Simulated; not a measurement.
Species: Am18+. Configuration: [Xe] 4f14 5d9.

Method: scalar-relativistic Kohn-Sham, PBE, spin-polarised, spherical densities, finite nucleus; open shells are filled with parallel spins first (spin-orbit coupling, left out, can overturn this in heavy ions); Fermi nuclear charge, rms radius 5.9048 fm; computed with a radial shooting solver on a logarithmic mesh with Libxc functionals.

Energy parts (Ry):
| part | energy |
|---|---|
| total | -60535.3095 |
| kinetic | 72112.8755 |
| electron-nucleus | -151997.6705 |
| Hartree | 20322.1289 |
| exchange-correlation | -972.6434 |

Orbitals (lengths in bohr, moments of r in powers of bohr; <r^-3> diverges for s and p1/2; r(90%) holds 90 % of the orbital's charge):
orbital  occ.  eigenvalue (Ry)  r(90%)  <r^-3>
1s up       1        -9243.589  0.0242       -
1s down     1        -9243.588  0.0242       -
2s up       1        -1771.700  0.0854       -
2s down     1        -1771.681  0.0854       -
2p up       3        -1460.747  0.0840   54500
2p down     3        -1460.730  0.0840   54510
3s up       1        -471.8546   0.207       -
3s down     1        -471.8462   0.207       -
3p up       3        -386.1444   0.218   13390
3p down     3        -386.1352   0.218   13390
3d up       5        -315.1966   0.205    1445
3d down     5        -315.1818   0.205    1445
4s up       1        -141.8481   0.434       -
4s down     1        -141.8307   0.434       -
4p up       3        -113.8107   0.473    3598
4p down     3        -113.7947   0.473    3598
4d up       5        -86.80843   0.501   356.9
4d down     5        -86.78956   0.501   356.9
4f up       7        -58.71497   0.511   81.29
4f down     7        -58.69478   0.510   81.31
5s up       1        -51.36068   0.864       -
5s down     1        -51.28125   0.864       -
5p up       3        -42.22792   0.964   947.0
5p down     3        -42.13761   0.964   948.5
5d up       5        -32.73574    1.09   84.73
5d down     4        -32.64288    1.09   84.76

The highest occupied level is 5d down at -444.13 eV. The spin density at the nucleus is -22.65 e/bohr^3 (1s -0.71, 2s -6.73, 3s 0.80, 4s 6.29, 5s -22.31). For comparison, the ionisation energy in NIST's Atomic Spectra Database is 451 eV (theoretical). In exact Kohn-Sham theory the highest level is minus the ionisation energy; the functional's error, spin-orbit coupling or QED terms that a run lacks, the filling of open shells and the uncertainty of a tabulated value can all part the two. The density falls to 0.001 e/bohr^3 at r = 1.82 bohr. The electron density at the nucleus is 8.75e+06 e/bohr^3 (large components only). Spin moment in Bohr magnetons: 1. Summed over all electrons, <r^2> = 14.39 bohr^2, which gives a Langevin (diamagnetic) susceptibility term of -11.4 x 10^-6 cm^3/mol.

The run behind this took 0.29 s of wall time on one thread (processor not recorded).
